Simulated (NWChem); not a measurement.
Species: CH₇AlO₃; SMILES of its parts OC.[OH][AlH][OH]

```xyz
12

Al     0.1360    -0.7987    -0.4625
H      0.2180    -1.2773    -1.9770
O      1.6082    -0.5243     0.3980
H      2.4680    -0.7755     0.0601
O     -1.2524    -1.2355     0.5045
H     -1.5714    -2.1115     0.7171
C      0.0411     2.1217     0.2078
O     -0.6618     0.9975    -0.3131
H     -0.6736     2.9171     0.4622
H      0.7076     2.4834    -0.5846
H      0.6473     1.8384     1.0798
H     -1.3625     0.6772     0.2930
```
Atoms are numbered in this order, from 1.

Program: NWChem. Structure relaxed at the PBE0/def2-SVP level. No frequency run checked for a minimum.

Problem. Predict the results for B3LYP/3-21G. Quantities: highest occupied level (eV); orbital gap (eV); dipole (D).

Solution. 
```
Property                     Value
---------------------------  -----
highest occupied level (eV)  -6.74
orbital gap (eV)              8.11
dipole (D)                    1.86
```
